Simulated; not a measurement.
The gradient vanishes at this geometry of Al2H4N (charge +1).

```xyz
7

Al    -0.3927    -0.0087     0.0052
Al     2.2812     0.0536    -0.0177
N     -2.1392    -0.0501     0.0168
H      2.8180     1.5035    -0.3280
H      2.8897    -1.3699     0.2818
H     -2.7492     0.7502    -0.1534
H     -2.7077    -0.8786     0.1953
```
Charge +1, spin multiplicity 1.

Question: Is this stationary point a minimum or a saddle point for PBE/def2-TZVP, restricted as run? Give the evidence from the Hessian.

Answer: Minimum. Modes (cm⁻¹): 86, 90, 118, 257, 360, 469, 516, 594, 663, 860, 1505, 1925, 1977, 3451, 3531. Another start of this set ends 81.9 kJ/mol lower at this level (bonds 1 Al–Al, 4 Al–H, 2 Al–N, 1 H–N; C2v).
